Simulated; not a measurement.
The gradient vanishes at this geometry of [SbCl2]+ (point group C2v).

```xyz
3

Sb     0.5053    -0.0274     0.6086
Cl     1.2352     0.3276    -1.5256
Cl    -1.7405    -0.3003     0.9170
```
Charge +1, spin multiplicity 3.

Problem. A frequency calculation with PBE0/def2-TZVP with def2 ECPs, unrestricted follows. What does it show?

Solution. Minimum. Harmonic wavenumbers (cm⁻¹): 92, 354, 366. At this level the state lies 58.4 kcal/mol above the end found at multiplicity 1. At this point <S²> = 2.01. Spin–orbit coupling is left out, which matters for heavy atoms.
